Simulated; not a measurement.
Species: Re I. Configuration: [Xe] 4f14 5d5 5f2 (not the ground configuration).

Method: non-relativistic Kohn-Sham, OLYP, spin-polarised, spherical densities, point nucleus; open shells are filled with parallel spins first (spin-orbit coupling, left out, can overturn this in heavy ions); relativity is left out, which matters for an element this heavy; computed with a radial shooting solver on a logarithmic mesh with Libxc functionals.

Energy parts (eV):
total: -429772.26
kinetic: 429678.77
electron-nucleus: -1022723.58
Hartree: 171977.45
exchange-correlation: -8704.90

Orbitals (lengths in bohr, moments of r in powers of bohr; <r^-3> diverges for s and p1/2):
1s down: occ. 1; eigenvalue (eV) -65570.58
1s up: occ. 1; eigenvalue (eV) -65570.57
2s up: occ. 1; eigenvalue (eV) -10826.47
2s down: occ. 1; eigenvalue (eV) -10826.16
2p up: occ. 3; eigenvalue (eV) -10385.39; <r^-3> 14800
2p down: occ. 3; eigenvalue (eV) -10385.15; <r^-3> 14800
3s up: occ. 1; eigenvalue (eV) -2493.349
3s down: occ. 1; eigenvalue (eV) -2493.225
3p up: occ. 3; eigenvalue (eV) -2288.132; <r^-3> 3178
3p down: occ. 3; eigenvalue (eV) -2288.006; <r^-3> 3178
3d up: occ. 5; eigenvalue (eV) -1905.909; <r^-3> 562.0
3d down: occ. 5; eigenvalue (eV) -1905.700; <r^-3> 562.0
4s up: occ. 1; eigenvalue (eV) -513.1898
4s down: occ. 1; eigenvalue (eV) -512.9845
4p up: occ. 3; eigenvalue (eV) -426.8636; <r^-3> 728.9
4p down: occ. 3; eigenvalue (eV) -426.6440; <r^-3> 728.6
4d up: occ. 5; eigenvalue (eV) -269.3066; <r^-3> 112.0
4d down: occ. 5; eigenvalue (eV) -269.0294; <r^-3> 112.0
5s up: occ. 1; eigenvalue (eV) -80.4110
5s down: occ. 1; eigenvalue (eV) -77.5895
4f up: occ. 7; eigenvalue (eV) -62.2566; <r^-3> 22.04
4f down: occ. 7; eigenvalue (eV) -61.7651; <r^-3> 22.17
5p up: occ. 3; eigenvalue (eV) -55.0749; <r^-3> 107.1
5p down: occ. 3; eigenvalue (eV) -51.8755; <r^-3> 110.9
5d up: occ. 5; eigenvalue (eV) -17.3197; <r^-3> 8.911
5d down: occ. 0; eigenvalue (eV) -14.0768; <r^-3> 8.402
6s up: occ. 0; eigenvalue (eV) -12.0339
6p up: occ. 0; eigenvalue (eV) -6.9866; <r^-3> 11.82
5f up: occ. 2; eigenvalue (eV) -0.5463; <r^-3> 0.004387

The highest occupied level is 5f up at -0.546 eV. The configuration is held as typed, so some empty levels lie below it. The electron density at the nucleus is 3.02e+05 e/bohr^3. The spin density at the nucleus is -4.193 e/bohr^3 (1s -0.049, 2s -0.275, 3s -0.188, 4s 0.384, 5s -4.064). Spin moment in Bohr magnetons: 7. The density falls to 0.001 e/bohr^3 at r = 3.67 bohr. Summed over all electrons, <r^2> = 285.4 bohr^2, which gives a Langevin (diamagnetic) susceptibility term of -226 x 10^-6 cm^3/mol.

Timing: the run behind this needed 0.28 s of wall time on one thread (processor not recorded).
